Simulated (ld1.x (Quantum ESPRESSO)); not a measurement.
## Scattering properties, ultrasoft potential for americium (Am)

americium (Am), ultrasoft, made with ld1.x (Quantum ESPRESSO) 7.5 (PBEsol, scalar-relativistic). Core [Xe] 4f14 5d10, reference 5f7 6s2 6p6 6d0.5 7s1.5 7p0. Waves: 6s (bound): rcut 1.75, rcutus 1.95 bohr; 7s (bound): rcut 1.75, rcutus 1.95 bohr; 6p (bound): rcut 2.60, rcutus 2.85 bohr; 7p (bound, empty): rcut 2.60, rcutus 2.85 bohr; 6d (bound): rcut 2.85, rcutus 3.50 bohr; 6d channel at 2.65 Ry: rcut 2.85, rcutus 3.50 bohr; 5f (bound): rcut 1.00, rcutus 1.30 bohr; 5f channel at 0.2 Ry: rcut 1.00, rcutus 1.30 bohr. Local part: all-electron potential smoothed inside 3.10 bohr (lloc = -2). Core correction: Bessel-smoothed model core inside 0.85 bohr. Augmentation charge: built from norm-conserving waves at rcut, not smoothed further.

The phase is arctan(r·u′/u) with u = r·R(r), unwrapped; energies in Ry, scanned from -6 to 5 Ry. A pole is an energy at which the radial function vanishes at the test radius. The pseudo phase is shifted by a multiple of π to meet the all-electron one at the reference energy, and phase errors are pseudo minus all-electron; the curves can meet again beyond the range given. Levels narrower than the energy grid can be missing from the lists of poles.

Problem. For each channel, where are the poles, and over which energies does the pseudopotential scatter like the atom?

Solution.

```csv
channel,radius (bohr),reference energy (Ry),"poles, all-electron","poles, pseudo",unbroken range about the reference energy with phases within 0.05 rad,phase error 1 Ry above the reference energy (rad)
s,3.82,-0.28,"-3.71, 0.69","0.95, 3.19",not even at the reference energy,+0.067
p,3.82,-0.07,"-1.63, 1.79","-1.69, -0.04, 3.28",not even at the reference energy,+0.625
d,3.82,-0.08,"0.34, 3.57","0.39, 4.13",not even at the reference energy,+0.122
f,3.82,-0.17,"-0.14, 2.34","-0.20, 2.32",not even at the reference energy,-0.085
```

An occupied level of the Bessel-basis test differs from the generator's by 0.45 Ry, so cutoffs and ghosts were not judged. The potential misses its own reference levels by up to 0.8 eV.

Phases in the f channel:

| E (Ry) | all-electron | pseudo |
| --- | --- | --- |
| -6.00 | 1.467 | 1.467 |
| -5.74 | 1.465 | 1.465 |
| -5.48 | 1.463 | 1.463 |
| -5.22 | 1.460 | 1.460 |
| -4.96 | 1.458 | 1.457 |
| -4.70 | 1.455 | 1.455 |
| -4.44 | 1.452 | 1.452 |
| -4.18 | 1.448 | 1.448 |
| -3.92 | 1.445 | 1.444 |
| -3.66 | 1.441 | 1.440 |
| -3.40 | 1.437 | 1.436 |
| -3.14 | 1.432 | 1.431 |
| -2.88 | 1.426 | 1.426 |
| -2.62 | 1.420 | 1.420 |
| -2.36 | 1.413 | 1.413 |
| -2.10 | 1.406 | 1.405 |
| -1.84 | 1.397 | 1.395 |
| -1.58 | 1.385 | 1.384 |
| -1.32 | 1.372 | 1.371 |
| -1.06 | 1.355 | 1.353 |
| -0.80 | 1.332 | 1.329 |
| -0.54 | 1.296 | 1.288 |
| -0.28 | 1.176 | 1.019 |
| -0.02 | -1.814 | -1.842 |
| 0.24 | -1.926 | -1.942 |
| 0.50 | -2.060 | -2.084 |
| 0.76 | -2.347 | -2.409 |
| 1.02 | -3.155 | -3.304 |
| 1.28 | -4.081 | -4.147 |
| 1.54 | -4.423 | -4.448 |
| 1.80 | -4.568 | -4.580 |
| 2.06 | -4.651 | -4.658 |
| 2.32 | -4.708 | -4.713 |
| 2.58 | -4.756 | -4.758 |
| 2.84 | -4.803 | -4.802 |
| 3.10 | -4.857 | -4.853 |
| 3.36 | -4.934 | -4.921 |
| 3.62 | -5.079 | -5.036 |
| 3.88 | -5.489 | -5.301 |
| 4.14 | -6.773 | -6.195 |
| 4.40 | -7.425 | -7.216 |
| 4.66 | -7.614 | -7.524 |
| 4.92 | -7.701 | -7.646 |

The calculation behind this took 2.8 s (wall time) on one thread (processor not recorded).
